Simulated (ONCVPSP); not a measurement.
## nickel ONCV: all-electron and pseudo phase curves

- Element: Ni
- Generator: ONCVPSP 4.0.1
- Type: optimised norm-conserving Vanderbilt (ONCV)
- Functional: LDA (Perdew-Wang 92)
- Relativity: scalar-relativistic
- Frozen core: [Ar]
- Valence charge: 10
- Reference configuration: 3d8.5 4s1.5
- Partial waves: 4s: rc 1.80 bohr, ncon 4, nbas 8, qcut 3.4 1/bohr, 2 projectors, debl 1.9 Ha; p scattering state at 0.35 Ha: rc 1.90 bohr, ncon 4, nbas 9, qcut 4.7 1/bohr, 2 projectors, debl 2 Ha; 3d: rc 1.65 bohr, ncon 4, nbas 9, qcut 8.9 1/bohr, 2 projectors, debl 3.6 Ha
- Local potential: polynomial inside 1.15 bohr (lpopt 3, dvloc0 2 Ha)
- Core correction: Teter function, fcfact 4.25, rcfact 1.1

The phase is arctan(r·R′/R) of the radial function R(r), unwrapped; energies in Ha, scanned from -2 to 5 Ha. A pole is an energy at which the radial function vanishes at the test radius. The pseudo phase is shifted by a multiple of π to meet the all-electron one at the reference energy, and phase errors are pseudo minus all-electron; the curves can meet again beyond the range given. Levels narrower than the energy grid can be missing from the lists of poles.

Problem. For each channel, where are the poles, and over which energies does the pseudopotential scatter like the atom?

Solution.

```
channel  radius (bohr)  reference energy (Ha)  poles, all-electron  poles, pseudo  unbroken range about the reference energy with phases within 0.05 rad  phase error 1 Ha above the reference energy (rad)
      s           1.82                  -0.19                 2.94     2.30, 3.08                                                              below 2.3                                             -0.001
      p           1.92                   0.35                 3.10           3.06                                                            -1.9 to 3.8                                             -0.002
      d           1.68                  -0.25                 0.09           0.09                                                        the whole range                                             +0.003
```

Note: no bound ghost flagged; GHOST(+) flagged for s at 63.4 eV, p at 116.7 eV.

Phases in the s channel:

| E (Ha) | all-electron | pseudo |
| --- | --- | --- |
| -1.98 | 1.136 | 1.125 |
| -1.62 | 1.052 | 1.043 |
| -1.26 | 0.923 | 0.916 |
| -0.90 | 0.705 | 0.701 |
| -0.54 | 0.316 | 0.315 |
| -0.18 | -0.264 | -0.264 |
| 0.18 | -0.771 | -0.771 |
| 0.54 | -1.068 | -1.069 |
| 0.90 | -1.238 | -1.239 |
| 1.26 | -1.344 | -1.344 |
| 1.62 | -1.416 | -1.416 |
| 1.98 | -1.470 | -1.471 |
| 2.34 | -1.513 | -4.523 |
| 2.70 | -1.549 | -4.679 |
| 3.06 | -1.581 | -4.710 |
| 3.42 | -1.612 | -4.738 |
| 3.78 | -1.643 | -4.764 |
| 4.14 | -1.675 | -4.791 |
| 4.50 | -1.713 | -4.820 |
| 4.86 | -1.759 | -4.853 |

Timing: the ONCVPSP run behind this needed 4.3 s of wall time on one thread (processor not recorded).
